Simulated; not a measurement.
Values are calculated unless marked as measured or tabulated.
Species: Pm. Configuration: [Xe] 4f5 5d1 6s1 (not the ground configuration). Level of theory: scalar-relativistic Kohn-Sham, SCAN, spin-polarised, spherical densities, finite nucleus; open shells are filled with parallel spins first (spin-orbit coupling, left out, can overturn this in heavy ions); meta-GGA in the generalised Kohn-Sham scheme; Fermi nuclear charge, rms radius 4.962 fm (a radial shooting solver on a logarithmic mesh with Libxc functionals).

X-ray form factor f0, the Fourier transform of the density (f0(0) = 61):

sin(theta)/lambda (1/angstrom),f0 (electrons)
0.05,59.660
0.1,56.647
0.15,53.176
0.2,49.651
0.25,46.234
0.3,43.059
0.4,37.628
0.5,33.245
0.6,29.577
0.8,23.804
1,19.849
1.25,16.720
1.5,14.515
2,10.741

The calculation behind this took 0.57 s of wall time on one thread (processor not recorded).
